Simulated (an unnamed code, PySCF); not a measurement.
Gas-phase reaction 2 R1 → P1, each structure at its B3LYP-D3(BJ)/def2-TZVP stationary point, reached from a drawn start (curvature not checked).
P1, H6N2 (SMILES N.N) (charge 0, multiplicity 1):
```csv
atom,x (Å),y (Å),z (Å)
N,-0.1371,0.0694,-1.4602
H,-0.3856,-0.7227,-2.0416
H,-0.5445,0.8967,-1.8809
H,0.8709,0.1730,-1.4977
H,-0.0394,-0.0566,0.7718
N,0.3230,-0.0492,1.7242
H,0.1168,-0.9519,2.1371
H,-0.2039,0.6413,2.2473
```
R1: NH3 (SMILES N), charge 0, multiplicity 1.

P less R. No zero-point or thermal terms. One arrangement of each flexible species, with no search for the lowest. No counterpoise correction.

Frozen-core correlation throughout. CBS(a, b) extrapolates the correlation energy as X⁻³ and adds the Hartree–Fock energy of set b.

Programs: the unnamed code with Gaussian orbitals; PySCF for the D3/D4 terms. Each number belongs to the level named beside it.

PBE/def2-TZVPPD gives -3.20 kcal/mol for the reaction energy.

Q: Where do these levels fall relative to PBE: PBE-D3(BJ)/def2-TZVPPD, r2SCAN/def2-TZVPPD, PBE0/def2-TZVPPD, wB97M-V/def2-TZVPPD, B2PLYP/def2-TZVPPD, MP2/CBS(aug-cc-pVTZ, aug-cc-pVQZ), CCSD(T)/CBS(aug-cc-pVTZ, aug-cc-pVQZ).

A: PBE-D3(BJ)/def2-TZVPPD -0.54; r2SCAN/def2-TZVPPD 0.17; PBE0/def2-TZVPPD 0.18; wB97M-V/def2-TZVPPD 0.06; B2PLYP/def2-TZVPPD 0.41; MP2/CBS(aug-cc-pVTZ, aug-cc-pVQZ) 0.05; CCSD(T)/CBS(aug-cc-pVTZ, aug-cc-pVQZ) 0.10 kcal/mol. 6 of 7 lie above PBE; the widest gap is to PBE-D3(BJ)/def2-TZVPPD.
